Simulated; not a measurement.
Species: the tungsten ion W2+. Configuration: [Xe] 4f14 5d4.

Calculated with a radial shooting solver on a logarithmic mesh with Libxc functionals: Dirac Kohn-Sham, LDA (Slater exchange, Perdew-Wang correlation), spin-unpolarised, spherical densities, point nucleus; open shells are shared between the two j in proportion to 2j + 1.

Energy parts (eV):
total: -439613.46
kinetic: 495283.30
electron-nucleus: -1097282.56
Hartree: 170960.74
exchange-correlation: -8574.94

Orbitals (lengths in bohr, moments of r in powers of bohr):
| orbital | occ. | eigenvalue (eV) | <r> |
|---|---|---|---|
| 1s1/2 | 2 | -69357.88 | 0.01835 |
| 2s1/2 | 2 | -11977.47 | 0.07698 |
| 2p1/2 | 2 | -11457.40 | 0.06367 |
| 2p3/2 | 4 | -10105.99 | 0.07163 |
| 3s1/2 | 2 | -2770.284 | 0.2007 |
| 3p1/2 | 2 | -2538.315 | 0.1907 |
| 3p3/2 | 4 | -2246.171 | 0.2054 |
| 3d3/2 | 4 | -1854.497 | 0.1797 |
| 3d5/2 | 6 | -1790.918 | 0.1843 |
| 4s1/2 | 2 | -583.6774 | 0.4497 |
| 4p1/2 | 2 | -487.5270 | 0.4547 |
| 4p3/2 | 4 | -419.5834 | 0.4882 |
| 4d3/2 | 4 | -261.4313 | 0.5049 |
| 4d5/2 | 6 | -248.9124 | 0.5165 |
| 4f5/2 | 6 | -50.8285 | 0.6027 |
| 4f7/2 | 8 | -48.5864 | 0.6124 |
| 5s1/2 | 2 | -95.3049 | 1.067 |
| 5p1/2 | 2 | -66.7299 | 1.175 |
| 5p3/2 | 4 | -56.7969 | 1.279 |
| 5d3/2 | 1.6 | -20.6971 | 1.844 |
| 5d5/2 | 2.4 | -19.8559 | 1.902 |

The highest occupied level is 5d5/2 at -19.856 eV. For comparison, the ionisation energy in NIST's Atomic Spectra Database is 26.0 eV (semi-empirical). In exact Kohn-Sham theory the highest level is minus the ionisation energy, but local and semilocal functionals leave it too shallow, through self-interaction and a potential that decays too fast; potentials with the right tail come closer. The density falls to 0.001 e/bohr^3 at r = 3.75 bohr. Summed over all electrons, <r^2> = 42.07 bohr^2, which gives a Langevin (diamagnetic) susceptibility term of -33.3 x 10^-6 cm^3/mol.

Beside tabulated values, note that spin-unpolarised runs miss the spin-polarisation part of the exchange energy of open shells.

Run time: the calculation behind this took 0.26 s on one thread of Arm Neoverse N1. The host was shared with other jobs, which can slow a run.
